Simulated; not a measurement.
Correlation energies from several functionals, in hartree. Species: Ag [Kr] 4d10 5s1; Re2+ [Xe] 4f14 5d5; Tc [Kr] 4d5 5s2; Zr25+ [Ne] 3s2 3p3. Calculated with a radial shooting solver on a logarithmic mesh with Libxc functionals: non-relativistic Kohn-Sham, PBE, spin-polarised, spherical densities, point nucleus. Every spin shell is full or empty, so the densities are truly spherical. Functionals are evaluated on that one density, not self-consistently.

PW92: Ag -4.4414; Re2+ -7.5885; Tc -3.9374; Zr25+ -1.6475
PZ: Ag -4.4389; Re2+ -7.5879; Tc -3.9298; Zr25+ -1.6410
Wigner: Ag -2.4918; Re2+ -3.8549; Tc -2.1822; Zr25+ -0.74936
Chachiyo: Ag -4.3811; Re2+ -7.5005; Tc -3.8782; Zr25+ -1.6234
PBE: Ag -2.4726; Re2+ -4.4350; Tc -2.1461; Zr25+ -0.64013
PBEsol: Ag -2.8002; Re2+ -4.9693; Tc -2.4443; Zr25+ -0.76403
LYP: Ag -2.3649; Re2+ -3.9382; Tc -2.0792; Zr25+ -0.73453
PW91: Ag -2.6706; Re2+ -4.7642; Tc -2.3253; Zr25+ -0.75420
AM05: Ag -4.1330; Re2+ -7.1470; Tc -3.6544; Zr25+ -1.5000
TPSS: Ag -2.4736; Re2+ -4.4299; Tc -2.1482; Zr25+ -0.64715
revTPSS: Ag -2.5046; Re2+ -4.4661; Tc -2.1790; Zr25+ -0.65613
SCAN: Ag -2.4758; Re2+ -4.4751; Tc -2.1605; Zr25+ -0.65819
r2SCAN: Ag -2.4898; Re2+ -4.4892; Tc -2.1775; Zr25+ -0.66490
B95: Ag -2.9952; Re2+ -5.4948; Tc -2.5959; Zr25+ -0.93724
Tao-Mo: Ag -2.3864; Re2+ -4.3315; Tc -2.0637; Zr25+ -0.59709

Time and hardware: 4 timed runs behind this took 0.18 to 0.43 s of wall time each, on one thread (processor not recorded).
